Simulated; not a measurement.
Values are calculated unless marked as measured or tabulated.
Task: All-electron atom: Lr2+ in [Rn] 5f14 7s1. Level of theory: scalar-relativistic Kohn-Sham, LDA (Slater exchange, Perdew-Wang correlation), spin-polarised, spherical densities, finite nucleus; open shells are filled with parallel spins first (spin-orbit coupling, left out, can overturn this in heavy ions); Fermi nuclear charge, rms radius 5.95 fm (estimated from 0.836 A^(1/3) + 0.57 fm) (a radial shooting solver on a logarithmic mesh with Libxc functionals). Some entries of the table are withheld. Estimate them.

orbital,occ.,eigenvalue (eV),<1/r> (bohr^-1),<r^2> (bohr^2)
1s up,1,-153654.4,152.9,0.0001871
1s down,1,-153654.4,152.9,0.0001871
2s up,1,-30079.83,36.12,0.002751
2s down,1,-30079.82,36.12,0.002751
2p up,3,-23841.84,27.98,0.002642
2p down,3,-23841.84,27.98,0.002642
3s up,1,-7870.083,13.13,0.01770
3s down,1,-7870.079,13.13,0.01770
3p up,3,-6181.238,10.89,0.02001
3p down,3,-6181.234,10.89,0.02001
3d up,5,-4964.330,9.951,0.01686
3d down,5,-4964.326,9.951,0.01686
4s up,1,-2142.235,5.760,0.07986
4s down,1,-2142.228,5.760,0.07986
4p up,3,-1593.286,4.886,0.09671
4p down,3,-1593.277,4.886,0.09671
4d up,5,-1129.811,4.400,0.1043
4d down,5,-1129.802,4.400,0.1043
4f up,7,-669.8806,4.059,0.09727
4f down,7,-669.8728,4.059,0.09727
5s up,1,-514.3375,2.691,0.3200
5s down,1,-514.3283,2.691,0.3200
5p up,3,-335.9292,2.263,0.4180
5p down,3,-335.9180,2.263,0.4179
5d up,5,-174.6648,1.905,0.5596
5d down,5,-174.6472,1.905,0.5596
6s up,1,-87.6034,1.138,1.535
6s down,1,-87.5428,1.139,1.533
6p up,3,-46.6379,(1),2.529
6p down,3,-46.4597,(2),2.505
5f up,7,-28.5284,(3),1.188
5f down,7,-28.4694,(4),1.178
7s up,1,-18.9628,0.4230,9.739
7s down,0,-18.0793,0.4236,9.809

Result: 
(1) 6p up <1/r> (bohr^-1): 0.8632
(2) 6p down <1/r> (bohr^-1): 0.8665
(3) 5f up <1/r> (bohr^-1): 1.348
(4) 5f down <1/r> (bohr^-1): 1.350

Run time: the calculation behind this took 1.8 s (wall time) on one thread (processor not recorded).
